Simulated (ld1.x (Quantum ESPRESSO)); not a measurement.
# Debugging a pseudopotential input (Np, ld1.x (Quantum ESPRESSO) 7.5)

Command:

```bash
ld1.x < Np.in > Np.out
```

Input:

```
&input
   title='Np', zed=93., rel=1, dft='REVPBE', iswitch=3, xmin=-3.0,
   config='[Rn] 5f4 6d1 7s1 7p1',
   nld=4, rlderiv=3.75, eminld=-4.0, emaxld=5.0, deld=0.02
 /
 &inputp
   pseudotype=2, tm=.true., lloc=0,
   nlcc=.true., rcore=1.15,
   file_pseudopw='Np.UPF', file_wfcaegen='ae.wfc', file_wfcncgen='nc.wfc', file_beta='beta', file_chi='chi'
 /
4
6P  2  1   6.00   0.00  2.60  2.60  0.0
6D  3  2   1.00   0.00  3.45  3.45  0.0
5F  4  3   4.00   0.00  1.40  1.40  0.0
7S  1  0   1.00   0.00  2.70  2.70  0.0
 &test
   configts(1)='5f4 6p6 6d1 7s1 7p1'
 /
```

This is an input that runs to its end, with one change: mesh start xmin=-3.0. The unchanged file is no sound one. ld1.x takes every shell without a wave as core, so the model core holds the 7p electrons as well and exchange and correlation see them twice. This cancels in the reference configuration, but the file is broken for other ones, and its errors say nothing about a proper core correction.

Task: How does the run end?

Result: The program runs through. The occupied levels of the test differ from the all-electron ones by at most 0.01461 Ry (unchanged input: 0.01431 Ry).

```
       Warning: n=2, l=1 expected 0 nodes, found 1
       Setting wfc to zero for this iteration
       (This warning will only be printed once per wavefunction)

     Computing logarithmic derivative in   3.75719
     Computing the partial wave expansion
       no projector for channel:   0
     R is outside the sphere for l=    1 j= 0.00
     R is outside the sphere for l=    2 j= 0.00
     R is outside the sphere for l=    3 j= 0.00

     ---------------------- Testing the pseudopotential ----------------------

     Np
     scalar relativistic calculation

     atomic number is 93.00   valence charge is 13.00
     dft =REVPBE   lsd =0 sic =0 latt =0  beta=0.20 tr2=1.0E-14
     mesh = 973 r(mesh) = 101.23054 xmin = -3.00 dx = 0.01250

     n l     nl             e AE (Ry)        e PS (Ry)    De AE-PS (Ry)
     4 3     5F   1( 4.00)       -0.42289       -0.42286       -0.00003
     2 1     6P   1( 6.00)       -1.87312       -1.87312        0.00000
     3 2     6D   1( 1.00)       -0.24541       -0.24541        0.00000
     1 0     7S   1( 1.00)       -0.37215       -0.37215       -0.00000
     3 1     7P   1( 1.00)       -0.13063       -0.11602       -0.01461  !

     eps = 8.4E-15  iter = 24

     Etot =  -57350.238560 Ry,  -28675.119280 Ha, -780289.746380 eV
     Etotps =  -109.559930 Ry,     -54.779965 Ha,   -1490.638784 eV

     Ekin =      60.939767 Ry,      30.469884 Ha,     829.127772 eV
     Encl =    -131.085023 Ry,     -65.542512 Ha,   -1783.502601 eV
     Ehrt =      74.142291 Ry,      37.071146 Ha,    1008.757259 eV
     Ecxc =     -39.364325 Ry,     -19.682162 Ha,    -535.578923 eV
     (Ecc =     -23.648935 Ry,     -11.824467 Ha,    -321.760151 eV)
     Epseu=     -74.192640 Ry,     -37.096320 Ha,   -1009.442291 eV

     ---------------------- End of pseudopotential test ----------------------
```

Timing: of two timed runs behind this, the shorter took 0.9 s of wall time and the longer 2.8 s, on one thread (processor not recorded).
